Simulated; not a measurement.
Species: U I. Configuration: [Rn] 5f3 6d1 7s2 (the NIST ground configuration). All-electron calculation, Dirac Kohn-Sham, PBE, spin-unpolarised, spherical densities, finite nucleus; open shells fill j = l - 1/2 first; Fermi nuclear charge, rms radius 5.8571 fm. Program: a radial shooting solver on a logarithmic mesh with Libxc functionals.

Normalised radial functions P(r) = r R(r) (large component), r in bohr:

```
   r/bohr * 5f5/2 (the largest magnitude, 0.851, reaches the edge; | marks zero)
0.0005464                             *
 0.000883                             *
 0.001427                             *
 0.002306                             *
 0.003727                             *
 0.006023                             *
 0.009811                             *
  0.01586                             *
  0.02562                             *
  0.04141                             *
  0.06692                             | *
   0.1082                             |     *
   0.1748                             |           *
   0.2825                             |           *
   0.4565                           * |
   0.7377       *                     |
    1.202  *                          |
    1.942            *                |
    3.139                      *      |
    5.072                           * |
    8.197                             *
    13.25                             *
```

5f5/2: eigenvalue -3.380 eV, 1 radial node at r = 0.436 bohr, <r> = 1.49 bohr, 90 % of the charge inside 2.45 bohr.

Timing: the run behind this needed 0.28 s (wall time) on one thread (processor not recorded).
